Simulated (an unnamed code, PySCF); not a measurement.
Gas-phase reaction 2 R1 → P1, each structure at its B3LYP-D3(BJ)/def2-SVP stationary point, reached from a drawn start (curvature not checked).
R1, C8H10 (SMILES CCc1ccccc1) (charge 0, multiplicity 1):
```xyz
18

C      2.4940    -0.0022    -0.5454
C      1.5995    -0.3877     0.6409
C      0.1330    -0.1525     0.3618
C     -0.6552    -1.1499    -0.2319
C     -1.9984    -0.9181    -0.5379
C     -2.5786     0.3215    -0.2547
C     -1.8052     1.3243     0.3366
C     -0.4625     1.0869     0.6403
H      2.3732     1.0631    -0.7987
H      3.5574    -0.1819    -0.3196
H      2.2311    -0.5860    -1.4418
H      1.7599    -1.4499     0.8900
H      1.9012     0.1909     1.5298
H     -0.2086    -2.1235    -0.4539
H     -2.5960    -1.7102    -0.9963
H     -3.6297     0.5040    -0.4907
H     -2.2509     2.2956     0.5658
H      0.1359     1.8756     1.1056
```
P1, C16H20 (SMILES CCc1ccccc1.CCc1ccccc1) (charge 0, multiplicity 1):
```xyz
36

C      3.83271     0.30840    -1.63760
C      2.70106     0.01784    -0.64306
C      1.33874     0.35277    -1.20095
C      0.60360    -0.59765    -1.92342
C     -0.63402    -0.27619    -2.48485
C     -1.16047     1.00907    -2.33168
C     -0.44107     1.96538    -1.61025
C      0.79593     1.63681    -1.05160
H      3.84575     1.37333    -1.91995
H      4.81641     0.05664    -1.20934
H      3.70381    -0.27532    -2.56313
H      2.72341    -1.04481    -0.35364
H      2.86415     0.58989     0.28410
H      1.00518    -1.60829    -2.03799
H     -1.19278    -1.03397    -3.04009
H     -2.13089     1.26187    -2.76550
H     -0.84803     2.97110    -1.47743
H      1.34905     2.38666    -0.47927
C     -3.83271    -0.30840     1.63760
C     -2.70106    -0.01784     0.64306
C     -1.33874    -0.35277     1.20095
C     -0.60360     0.59765     1.92342
C      0.63402     0.27619     2.48485
C      1.16047    -1.00907     2.33168
C      0.44107    -1.96538     1.61025
C     -0.79593    -1.63681     1.05160
H     -3.84575    -1.37333     1.91995
H     -4.81641    -0.05664     1.20934
H     -3.70381     0.27532     2.56313
H     -2.72341     1.04481     0.35364
H     -2.86415    -0.58989    -0.28410
H     -1.00518     1.60829     2.03799
H      1.19278     1.03397     3.04009
H      2.13089    -1.26187     2.76550
H      0.84803    -2.97110     1.47743
H     -1.34905    -2.38666     0.47927
```

P less R. No zero-point or thermal terms. One arrangement of each flexible species, with no search for the lowest. No counterpoise correction.

Cores are frozen in the correlated methods.

Codes used: unnamed code; PySCF for the D3/D4 terms. All values are computed, each at the level named.

```json
[
 {"level": "PBE/def2-TZVPP", "reaction energy (meV)": "88.1"},
 {"level": "PBE-D4/def2-TZVPP", "reaction energy (meV)": "-204.1"},
 {"level": "B3LYP-D3(BJ)/def2-TZVPP", "reaction energy (meV)": "-225.9"},
 {"level": "PBE0-D3(BJ)/def2-TZVPP", "reaction energy (meV)": "-198.4"},
 {"level": "PBE0-D4/def2-TZVPP", "reaction energy (meV)": "-202.2"},
 {"level": "wB97X-V/def2-TZVPP", "reaction energy (meV)": "-206.2"},
 {"level": "wB97M-V/def2-TZVPP", "reaction energy (meV)": "-225.6"},
 {"level": "MP2/cc-pVTZ", "reaction energy (meV)": "-347.7"},
 {"level": "SCS-MP2/cc-pVDZ", "reaction energy (meV)": "(withheld)"}
]
```

Problem. Some entries are withheld; supply them.

Solution. 
- SCS-MP2/cc-pVDZ, reaction energy (meV): -190.0
